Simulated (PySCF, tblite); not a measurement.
Compound: C3H9N3SSi3.
Cartesian coordinates in Å at the GFN2-xTB level; atoms count from 1:
```
atom  x, y, z in Å
C1    -3.004    0.351    1.060
S2    -1.351   -0.155    1.614
Si3   -0.423   -0.614   -0.287
N4    -0.684    0.765   -1.288
C5    -1.515   -1.900   -1.107
N6    -2.158   -2.731   -1.565
Si7    1.742   -1.329    0.174
Si8    2.985    0.382    1.154
C9     2.217    1.916    0.408
N10    1.666    2.781   -0.104
H11   -3.508   -0.498    0.609
H12   -3.542    0.682    1.943
H13   -2.910    1.163    0.347
H14   -0.544    0.699   -2.284
H15   -0.372    1.668   -0.960
H16    1.788   -2.533    1.011
H17    2.358   -1.718   -1.106
H18    2.839    0.579    2.598
H19    4.406    0.500    0.806
```

Level of theory: PBE0/pcSseg-1 in PySCF (dipole) on a GFN2-xTB geometry, gas phase.

Masses are those of the commonest isotopes; rigid-rotor values at the optimised geometry. The values belong to one conformer with, in the numbering `[CH3:1][S:2][Si@:3]([NH2:4])([C:5]#[N:6])[SiH2:7][SiH2:8][C:9]#[N:10]`, C1–S2–Si3–N4 52°, S2–Si3–N4–H -165° and 56°, S2–Si3–Si7–Si8 -64°, Si3–Si7–Si8–C9 -30°.

Give the principal moments of inertia and the rotational constants in MHz.

Ia = 508.86, Ib = 1045.87, Ic = 1193.24 u·Å²; 505379 MHz·u·Å²/I gives A = 993.2, B = 483.2, C = 423.5 MHz.

What kind of rotor is it?

An asymmetric top. Ray's parameter κ = (2B − A − C)/(A − C) = -0.790; −1 is the prolate and +1 the oblate limit.

Is it planar, by Δ = Ic − Ia − Ib?

Not planar: Δ = Ic − Ia − Ib = -361.48 u·Å². For a rigid frame Δ = −2 Σ m c², so Σ m c² = 180.74 u·Å² lies off the ab plane: 19.15 from hydrogen and 161.59 from heavier atoms. The atom farthest from that plane is 2.65 Å away.

Give the other two planar moments, Paa and Pbb, and the rms extents of the mass along the axes.

Paa = Σ m a² = (Ib + Ic − Ia)/2 = 865.12 and Pbb = Σ m b² = (Ia + Ic − Ib)/2 = 328.12 u·Å². With the mass M = 202.98 u, the rms extents √(P/M) along a, b and c are 2.06, 1.27, 0.94 Å.

Where do the levels up to J = 5 lie, in cm⁻¹?

Above 0(0,0):
J = 1: 1(0,1) 0.0302, 1(1,1) 0.0473, 1(1,0) 0.0492
J = 2: 2(0,2) 0.0906, 2(1,2) 0.1058, 2(1,1) 0.1117, 2(2,1) 0.1628, 2(2,0) 0.1629
J = 3: 3(0,3) 0.1807, 3(1,3) 0.1934, 3(1,2) 0.2053, 3(2,2) 0.2535, 3(2,1) 0.2543, 3(3,1) 0.3436, 3(3,0) 0.3436
J = 4: 4(0,4) 0.3001, 4(1,4) 0.3101, 4(1,3) 0.3300, 4(2,3) 0.3744, 4(2,2) 0.3768, 4(3,2) 0.4649, 4(3,1) 0.4650, 4(4,1) 0.5907, 4(4,0) 0.5907
J = 5: 5(0,5) 0.4483, 5(1,5) 0.4557, 5(1,4) 0.4853, 5(2,4) 0.5252, 5(2,3) 0.5306, 5(3,3) 0.6166, 5(3,2) 0.6169, 5(4,2) 0.7423, 5(4,1) 0.7423, 5(5,1) 0.9040, 5(5,0) 0.9040
Those of J = 1 are B + C, A + C and A + B.

Predict some low-J microwave lines.

The dipole components are |μa| = 3.10 D, |μb| = 0.58 D, |μc| = 0.78 D. The squared components, which scale the intensities, stand as 1.00 : 0.03 : 0.06 (a : b : c). Some lines, for components of 0.1 D or more:

```json
{"type": "c", "branch": "Q", "J(Ka,Kc)": "2(1,2) ← 2(0,2)", "MHz": "455", "lower level (cm⁻¹)": "0.091"}
{"type": "c", "branch": "Q", "J(Ka,Kc)": "1(1,1) ← 1(0,1)", "MHz": "510", "lower level (cm⁻¹)": "0.030"}
{"type": "b", "branch": "Q", "J(Ka,Kc)": "1(1,0) ← 1(0,1)", "MHz": "570", "lower level (cm⁻¹)": "0.030"}
{"type": "b", "branch": "Q", "J(Ka,Kc)": "2(1,1) ← 2(0,2)", "MHz": "634", "lower level (cm⁻¹)": "0.091"}
{"type": "a", "branch": "R", "J(Ka,Kc)": "1(0,1) ← 0(0,0)", "MHz": "907", "lower level (cm⁻¹)": "0.000"}
{"type": "b", "branch": "R", "J(Ka,Kc)": "2(0,2) ← 1(1,1)", "MHz": "1299", "lower level (cm⁻¹)": "0.047"}
{"type": "b", "branch": "R", "J(Ka,Kc)": "1(1,1) ← 0(0,0)", "MHz": "1417", "lower level (cm⁻¹)": "0.000"}
{"type": "c", "branch": "R", "J(Ka,Kc)": "1(1,0) ← 0(0,0)", "MHz": "1476", "lower level (cm⁻¹)": "0.000"}
{"type": "c", "branch": "Q", "J(Ka,Kc)": "2(2,1) ← 2(1,1)", "MHz": "1530", "lower level (cm⁻¹)": "0.112"}
{"type": "b", "branch": "Q", "J(Ka,Kc)": "2(2,0) ← 2(1,1)", "MHz": "1535", "lower level (cm⁻¹)": "0.112"}
{"type": "b", "branch": "Q", "J(Ka,Kc)": "2(2,1) ← 2(1,2)", "MHz": "1709", "lower level (cm⁻¹)": "0.106"}
{"type": "a", "branch": "R", "J(Ka,Kc)": "2(1,2) ← 1(1,1)", "MHz": "1754", "lower level (cm⁻¹)": "0.047"}
{"type": "a", "branch": "R", "J(Ka,Kc)": "2(0,2) ← 1(0,1)", "MHz": "1809", "lower level (cm⁻¹)": "0.030"}
{"type": "a", "branch": "R", "J(Ka,Kc)": "2(1,1) ← 1(1,0)", "MHz": "1873", "lower level (cm⁻¹)": "0.049"}
{"type": "b", "branch": "R", "J(Ka,Kc)": "2(1,2) ← 1(0,1)", "MHz": "2264", "lower level (cm⁻¹)": "0.030"}
{"type": "c", "branch": "R", "J(Ka,Kc)": "2(1,1) ← 1(0,1)", "MHz": "2443", "lower level (cm⁻¹)": "0.030"}
{"type": "b", "branch": "R", "J(Ka,Kc)": "2(2,1) ← 1(1,0)", "MHz": "3403", "lower level (cm⁻¹)": "0.049"}
{"type": "c", "branch": "R", "J(Ka,Kc)": "2(2,0) ← 1(1,0)", "MHz": "3408", "lower level (cm⁻¹)": "0.049"}
{"type": "c", "branch": "R", "J(Ka,Kc)": "2(2,1) ← 1(1,1)", "MHz": "3463", "lower level (cm⁻¹)": "0.047"}
{"type": "b", "branch": "R", "J(Ka,Kc)": "2(2,0) ← 1(1,1)", "MHz": "3468", "lower level (cm⁻¹)": "0.047"}
```

Estimate the classical rotational partition function at 200 K, 298.15 K and 500 K.

Point group C1, symmetry number σ = 1; q = (√π/σ)·√((kT/h)³/(ABC)), k/h = 20836.6 MHz/K: 1060000 at 200 K, 1930000 at 298.15 K, 4180000 at 500 K.

Its GFN2-xTB frequencies are all real (lowest 22 cm⁻¹). Constants of a rigid frame at the computed geometry: no zero-point averaging, no centrifugal distortion. A rigid rotor knows nothing of inversion at nitrogen or internal rotation, which can split or shift real lines. Quadrupole hyperfine structure (14N) is left out.

Wall time with 19 atoms in the input: PBE0/pcSseg-1 NMR shielding in PySCF, 92 s, on one thread of Arm Neoverse V1. The hosts were shared, so the times are rough.
